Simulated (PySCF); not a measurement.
Diatomics of Sn with the sixth-period p block

MP2 with double-zeta basis sets in PySCF, for the lowest determinant that a PBE0 search found; no spin–orbit coupling. De refers to high-spin ground-configuration atoms.

```json
{"M": "Tl", "basis": "def2-SVP", "reference, frozen orbitals": "UHF, 8", "state (unpaired electrons)": "quartet (σ ↑, π ↑↑)", "Re (Å)": "2.907", "ωe (cm⁻¹)": "130", "De (eV)": "1.76"}
{"M": "Pb", "basis": "def2-SVP", "reference, frozen orbitals": "UHF, 8", "state (unpaired electrons)": "triplet (π ↑↑)", "Re (Å)": "2.847", "ωe (cm⁻¹)": "164", "De (eV)": "1.83"}
{"M": "At", "basis": "def2-SVP", "reference, frozen orbitals": "UHF, 8", "state (unpaired electrons)": "doublet (π ↑)", "Re (Å)": "2.837", "ωe (cm⁻¹)": "171", "De (eV)": "2.48"}
```

The shortest bond is that of SnAt (2.837 Å), the longest that of TlSn (2.907 Å).

The state changes along the series, so neighbouring rows are not always alike in their bonding.

Correlated steps freeze 8 core orbitals. Correlated levels converge slowly with the basis: in double zeta they bind strong bonds too weakly, by up to about 1 eV, and carry superposition errors of some tenths. Spin–orbit coupling is left out, which matters for elements this heavy, above all for dissociation energies. States were picked by a PBE0 search and need not be the measured ground states.
